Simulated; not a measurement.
Born–Oppenheimer molecular dynamics of C₃H₁₁BSi (16 atoms, charge 0, multiplicity 1). It starts from a relaxed structure.

Level of theory: RKS PBE-D4/STO-3G.

| Property | Result |
| --- | --- |
| ensemble | NVT, Langevin thermostat |
| time step | 0.5 fs |
| steps asked | 100 |
| set temperature | 700 K |
| friction | 0.001 /fs |
| seed | 82701 |

Frames 0.5 fs apart, positions in Å, forces in eV/Å.

Velocities at 20.0 fs (Å/ps):

```
B 0.82 -1.32 -1.51
C -5.84 -0.08 -2.95
Si -2.26 -1.02 1.60
C 3.18 0.40 4.65
C 2.65 0.66 5.60
H 10.34 6.16 -6.91
H 2.17 8.27 -10.95
H 15.49 23.35 -8.19
H 10.34 -6.05 -15.00
H 5.93 4.50 -8.34
H -27.57 -7.16 -25.69
H -18.08 46.21 -34.58
H -15.99 29.59 -0.08
H 11.39 35.05 -9.23
H 37.38 -20.89 -6.60
H -31.89 -7.98 -6.75
```

```xyz
16
Properties=species:S:1:pos:R:3:forces:R:3 time_fs=20.0 energy_less_start_eV=0.647 T=356
B 0.493 1.375 1.576 -0.18 -0.42 2.23
C 0.427 1.786 0.094 0.84 -1.12 0.88
Si 1.024 0.079 -0.684 -0.94 -0.76 -0.35
C -0.031 -1.531 -0.232 -0.13 1.17 -1.89
C -1.549 -1.175 -0.455 0.16 -0.88 -0.21
H 1.522 1.413 2.248 -0.81 -0.04 -1.01
H -0.472 0.903 2.248 1.30 0.81 -1.53
H -0.552 2.151 -0.217 -0.42 -0.31 -0.68
H 1.236 2.421 -0.302 -0.02 0.43 0.28
H 0.989 0.396 -2.135 -0.30 -0.45 0.51
H 2.433 -0.173 -0.447 0.14 0.19 0.40
H 0.266 -2.377 -0.919 -0.20 0.70 0.35
H 0.021 -1.945 0.780 0.66 0.38 0.58
H -1.827 -0.220 -0.017 0.02 0.73 0.48
H -2.133 -1.940 0.067 -0.51 -0.28 0.02
H -1.893 -1.142 -1.506 0.40 -0.15 -0.07
16
Properties=species:S:1:pos:R:3:forces:R:3 time_fs=20.5 energy_less_start_eV=0.659 T=359
B 0.493 1.375 1.576 -0.06 -0.30 2.07
C 0.425 1.786 0.093 1.24 -1.01 0.86
Si 1.023 0.079 -0.683 -1.28 -0.66 -0.53
C -0.029 -1.530 -0.230 -0.29 1.67 -2.18
C -1.548 -1.174 -0.452 0.01 -0.33 -0.52
H 1.527 1.416 2.243 -0.86 -0.07 -1.01
H -0.469 0.908 2.240 1.20 0.74 -1.42
H -0.545 2.163 -0.222 -0.60 -0.30 -0.71
H 1.241 2.418 -0.309 -0.17 0.31 0.39
H 0.991 0.398 -2.139 -0.32 -0.48 0.61
H 2.419 -0.176 -0.459 0.49 0.14 0.50
H 0.257 -2.353 -0.935 -0.06 0.37 0.37
H 0.014 -1.929 0.780 0.74 0.14 0.77
H -1.821 -0.201 -0.021 0.05 0.19 0.36
H -2.115 -1.951 0.064 -0.68 -0.26 0.19
H -1.908 -1.146 -1.510 0.60 -0.15 0.27
16
Properties=species:S:1:pos:R:3:forces:R:3 time_fs=21.0 energy_less_start_eV=0.686 T=348
B 0.494 1.374 1.576 0.09 -0.14 1.80
C 0.422 1.786 0.091 1.56 -0.89 0.83
Si 1.021 0.078 -0.683 -1.59 -0.55 -0.68
C -0.028 -1.530 -0.229 -0.43 2.14 -2.36
C -1.546 -1.174 -0.449 -0.16 0.19 -0.74
H 1.530 1.418 2.236 -0.86 -0.10 -0.98
H -0.463 0.915 2.229 1.02 0.63 -1.24
H -0.538 2.173 -0.228 -0.72 -0.31 -0.72
H 1.246 2.416 -0.316 -0.30 0.19 0.49
H 0.992 0.398 -2.141 -0.35 -0.49 0.66
H 2.406 -0.179 -0.471 0.82 0.10 0.58
H 0.248 -2.329 -0.952 0.08 0.02 0.36
H 0.008 -1.913 0.783 0.82 -0.07 0.88
H -1.815 -0.182 -0.024 0.08 -0.36 0.23
H -2.098 -1.963 0.061 -0.82 -0.20 0.32
H -1.923 -1.151 -1.512 0.77 -0.14 0.54
16
Properties=species:S:1:pos:R:3:forces:R:3 time_fs=21.5 energy_less_start_eV=0.723 T=332
B 0.494 1.373 1.576 0.26 0.05 1.43
C 0.420 1.785 0.090 1.77 -0.74 0.78
Si 1.020 0.077 -0.682 -1.86 -0.44 -0.79
C -0.027 -1.528 -0.227 -0.56 2.55 -2.38
C -1.545 -1.174 -0.447 -0.32 0.60 -0.86
H 1.531 1.420 2.227 -0.80 -0.12 -0.90
H -0.455 0.924 2.216 0.75 0.48 -1.00
H -0.534 2.183 -0.237 -0.75 -0.34 -0.68
H 1.250 2.414 -0.321 -0.43 0.07 0.58
H 0.992 0.397 -2.142 -0.36 -0.50 0.70
H 2.396 -0.182 -0.481 1.11 0.06 0.65
H 0.239 -2.303 -0.967 0.22 -0.34 0.32
H 0.004 -1.897 0.788 0.87 -0.24 0.88
H -1.809 -0.164 -0.027 0.08 -0.85 0.14
H -2.083 -1.976 0.059 -0.91 -0.10 0.42
H -1.935 -1.155 -1.513 0.92 -0.13 0.74
16
Properties=species:S:1:pos:R:3:forces:R:3 time_fs=22.0 energy_less_start_eV=0.762 T=313
B 0.494 1.373 1.577 0.45 0.27 0.96
C 0.418 1.785 0.089 1.85 -0.58 0.70
Si 1.018 0.076 -0.681 -2.03 -0.35 -0.86
C -0.025 -1.526 -0.227 -0.67 2.88 -2.25
C -1.544 -1.174 -0.445 -0.47 0.88 -0.88
H 1.531 1.421 2.215 -0.68 -0.13 -0.78
H -0.445 0.934 2.200 0.41 0.29 -0.71
H -0.532 2.192 -0.247 -0.68 -0.41 -0.61
H 1.254 2.412 -0.326 -0.52 -0.01 0.65
H 0.990 0.396 -2.141 -0.38 -0.50 0.70
H 2.387 -0.185 -0.489 1.32 0.03 0.70
H 0.230 -2.279 -0.981 0.36 -0.68 0.26
H 0.003 -1.881 0.794 0.91 -0.35 0.76
H -1.802 -0.148 -0.030 0.07 -1.26 0.07
H -2.070 -1.988 0.057 -0.95 0.05 0.46
H -1.944 -1.160 -1.512 1.02 -0.12 0.84
16
Properties=species:S:1:pos:R:3:forces:R:3 time_fs=22.5 energy_less_start_eV=0.799 T=297
B 0.494 1.372 1.577 0.64 0.51 0.40
C 0.417 1.784 0.088 1.82 -0.43 0.63
Si 1.016 0.075 -0.681 -2.11 -0.26 -0.87
C -0.024 -1.524 -0.226 -0.75 3.10 -2.02
C -1.543 -1.175 -0.443 -0.61 1.02 -0.78
H 1.529 1.423 2.202 -0.51 -0.15 -0.62
H -0.435 0.945 2.182 0.00 0.07 -0.36
H -0.531 2.200 -0.258 -0.54 -0.51 -0.52
H 1.257 2.410 -0.328 -0.57 -0.07 0.69
H 0.986 0.393 -2.139 -0.39 -0.49 0.65
H 2.382 -0.189 -0.496 1.43 0.01 0.72
H 0.221 -2.256 -0.995 0.48 -0.98 0.21
H 0.004 -1.866 0.803 0.93 -0.42 0.53
H -1.795 -0.135 -0.032 0.03 -1.56 0.03
H -2.060 -2.001 0.057 -0.93 0.25 0.46
H -1.950 -1.165 -1.508 1.07 -0.09 0.85
16
Properties=species:S:1:pos:R:3:forces:R:3 time_fs=23.0 energy_less_start_eV=0.833 T=282
B 0.495 1.371 1.578 0.84 0.77 -0.22
C 0.416 1.783 0.087 1.69 -0.28 0.56
Si 1.014 0.074 -0.680 -2.06 -0.21 -0.83
C -0.023 -1.521 -0.227 -0.81 3.20 -1.73
C -1.542 -1.174 -0.441 -0.71 1.01 -0.61
H 1.526 1.424 2.187 -0.30 -0.16 -0.43
H -0.425 0.956 2.164 -0.46 -0.17 0.01
H -0.532 2.206 -0.272 -0.35 -0.62 -0.39
H 1.258 2.408 -0.328 -0.58 -0.09 0.69
H 0.982 0.388 -2.135 -0.39 -0.46 0.57
H 2.380 -0.192 -0.501 1.44 0.02 0.73
H 0.214 -2.236 -1.008 0.57 -1.20 0.20
H 0.006 -1.852 0.813 0.94 -0.45 0.23
H -1.787 -0.125 -0.034 -0.02 -1.75 0.02
H -2.052 -2.013 0.058 -0.88 0.47 0.42
H -1.954 -1.171 -1.502 1.08 -0.07 0.77
16
Properties=species:S:1:pos:R:3:forces:R:3 time_fs=23.5 energy_less_start_eV=0.862 T=267
B 0.496 1.371 1.579 1.01 1.02 -0.86
C 0.415 1.782 0.086 1.48 -0.16 0.48
Si 1.011 0.072 -0.680 -1.88 -0.17 -0.73
C -0.022 -1.518 -0.227 -0.84 3.19 -1.44
C -1.541 -1.174 -0.439 -0.78 0.86 -0.36
H 1.522 1.425 2.172 -0.05 -0.17 -0.22
H -0.416 0.966 2.146 -0.94 -0.41 0.39
H -0.533 2.211 -0.286 -0.14 -0.74 -0.24
H 1.258 2.406 -0.326 -0.54 -0.08 0.67
H 0.976 0.382 -2.130 -0.39 -0.42 0.44
H 2.382 -0.194 -0.505 1.31 0.04 0.71
H 0.208 -2.219 -1.021 0.64 -1.34 0.24
H 0.011 -1.838 0.824 0.93 -0.47 -0.10
H -1.780 -0.120 -0.036 -0.09 -1.83 0.04
H -2.047 -2.024 0.060 -0.79 0.72 0.36
H -1.956 -1.177 -1.495 1.05 -0.03 0.61
16
Properties=species:S:1:pos:R:3:forces:R:3 time_fs=24.0 energy_less_start_eV=0.885 T=256
B 0.497 1.371 1.580 1.11 1.23 -1.47
C 0.414 1.781 0.085 1.24 -0.05 0.41
Si 1.009 0.071 -0.680 -1.59 -0.16 -0.59
C -0.022 -1.514 -0.228 -0.84 3.09 -1.16
C -1.540 -1.174 -0.437 -0.78 0.60 -0.07
H 1.519 1.425 2.155 0.24 -0.17 0.01
H -0.410 0.975 2.128 -1.39 -0.63 0.75
H -0.534 2.214 -0.300 0.07 -0.85 -0.09
H 1.257 2.403 -0.323 -0.46 -0.05 0.63
H 0.970 0.375 -2.123 -0.39 -0.38 0.28
H 2.388 -0.196 -0.508 1.09 0.07 0.68
H 0.205 -2.205 -1.032 0.68 -1.41 0.31
H 0.017 -1.826 0.833 0.91 -0.47 -0.44
H -1.773 -0.120 -0.038 -0.18 -1.79 0.08
H -2.044 -2.034 0.063 -0.69 0.95 0.29
H -1.954 -1.184 -1.486 0.98 0.00 0.37
16
Properties=species:S:1:pos:R:3:forces:R:3 time_fs=24.5 energy_less_start_eV=0.901 T=251
B 0.498 1.371 1.581 1.13 1.40 -2.00
C 0.414 1.780 0.085 0.98 0.01 0.35
Si 1.006 0.070 -0.680 -1.23 -0.15 -0.41
C -0.021 -1.509 -0.229 -0.80 2.90 -0.93
C -1.539 -1.173 -0.436 -0.71 0.28 0.25
H 1.516 1.425 2.139 0.52 -0.17 0.23
H -0.406 0.983 2.112 -1.75 -0.80 1.04
H -0.535 2.216 -0.315 0.25 -0.94 0.06
H 1.255 2.400 -0.319 -0.35 0.01 0.56
H 0.962 0.367 -2.115 -0.39 -0.32 0.09
H 2.396 -0.198 -0.510 0.80 0.12 0.64
H 0.203 -2.195 -1.042 0.69 -1.41 0.43
H 0.026 -1.814 0.842 0.87 -0.46 -0.76
H -1.766 -0.124 -0.039 -0.28 -1.63 0.15
H -2.041 -2.041 0.066 -0.60 1.13 0.23
H -1.951 -1.190 -1.476 0.87 0.03 0.08
16
Properties=species:S:1:pos:R:3:forces:R:3 time_fs=25.0 energy_less_start_eV=0.901 T=256
B 0.499 1.371 1.581 1.02 1.48 -2.40
C 0.413 1.778 0.084 0.73 0.01 0.33
Si 1.003 0.069 -0.679 -0.82 -0.14 -0.23
C -0.021 -1.504 -0.231 -0.74 2.63 -0.77
C -1.539 -1.173 -0.434 -0.59 -0.09 0.56
H 1.515 1.425 2.123 0.77 -0.17 0.43
H -0.406 0.989 2.099 -1.94 -0.91 1.23
H -0.536 2.214 -0.330 0.39 -1.00 0.18
H 1.252 2.398 -0.312 -0.21 0.10 0.47
H 0.954 0.357 -2.107 -0.38 -0.26 -0.11
H 2.406 -0.198 -0.510 0.47 0.17 0.59
H 0.203 -2.187 -1.052 0.68 -1.33 0.60
H 0.037 -1.804 0.850 0.81 -0.44 -1.04
H -1.758 -0.131 -0.039 -0.40 -1.37 0.23
H -2.041 -2.045 0.070 -0.52 1.25 0.18
H -1.945 -1.197 -1.466 0.73 0.07 -0.24
16
Properties=species:S:1:pos:R:3:forces:R:3 time_fs=25.5 energy_less_start_eV=0.881 T=266
B 0.500 1.372 1.581 0.74 1.46 -2.61
C 0.413 1.777 0.084 0.51 -0.04 0.31
Si 1.000 0.067 -0.679 -0.40 -0.11 -0.04
C -0.021 -1.498 -0.232 -0.65 2.28 -0.70
C -1.538 -1.173 -0.432 -0.43 -0.49 0.84
H 1.516 1.425 2.108 0.96 -0.17 0.59
H -0.411 0.992 2.089 -1.92 -0.91 1.29
H -0.536 2.210 -0.343 0.47 -1.02 0.28
H 1.249 2.395 -0.304 -0.04 0.21 0.35
H 0.944 0.347 -2.100 -0.37 -0.19 -0.31
H 2.417 -0.198 -0.509 0.14 0.21 0.53
H 0.203 -2.183 -1.061 0.64 -1.20 0.80
H 0.050 -1.795 0.854 0.73 -0.43 -1.25
H -1.753 -0.142 -0.038 -0.51 -1.03 0.34
H -2.041 -2.046 0.074 -0.44 1.32 0.14
H -1.938 -1.203 -1.456 0.58 0.10 -0.58
```

Of the whole run (50 fs, mean temperature of the second half 344 K): The mean temperature of the second half is 51 % below the set value. A run of 0.05 ps of so small a system gives no equilibrium averages. Limits of this set-up: minimal basis.

The run took 3.2 min on 1 CPU thread of a shared host.
